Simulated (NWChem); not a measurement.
Molecule: C$_{3}$H$_{2}$F$_{2}$O$_{2}$; SMILES O1C(=C)OC1(F)F

```xyz
9

C      0.0000     0.0000     2.4785
C      0.0000     0.0000     1.1601
O      1.0095     0.0000     0.2255
C      0.0000     0.0000    -0.7281
F      0.0000     1.0654    -1.5000
F      0.0000    -1.0654    -1.5000
O     -1.0095     0.0000     0.2255
H      0.9465     0.0000     3.0162
H     -0.9465     0.0000     3.0162
```
Atoms are numbered in this order, from 1.

Level: PBE0/def2-SVP (NWChem), optimised geometry, unscaled harmonic frequencies. 

Problem. List the harmonic frequencies with IR intensities, and the thermochemistry.

Solution. 
| frequency (cm⁻¹) | IR intensity (km/mol) |
|---|---|
| 124 | 0.1 |
| 335 | 0.0 |
| 374 | 0.0 |
| 479 | 8.1 |
| 542 | 4.3 |
| 613 | 0.7 |
| 689 | 0.0 |
| 701 | 0.2 |
| 756 | 9.2 |
| 798 | 73.6 |
| 916 | 5.1 |
| 942 | 90.5 |
| 1038 | 17.8 |
| 1094 | 14.5 |
| 1325 | 361.1 |
| 1332 | 791.6 |
| 1378 | 229.1 |
| 1396 | 216.3 |
| 1875 | 230.8 |
| 3219 | 16.7 |
| 3336 | 4.9 |

| Quantity | Value |
|---|---|
| zero-point energy | 33.2 kcal/mol |
| thermal correction to the enthalpy at 298.15 K (with zero-point energy) | 37.2 kcal/mol |
| heat capacity Cv | 19.6 cal/(mol K) |
| entropy at 298.15 K and 1 atm (symmetry number 2) | 73.9 cal/(mol K) |
| dipole moment | 1.14 D |

Rigid rotor and harmonic oscillator.
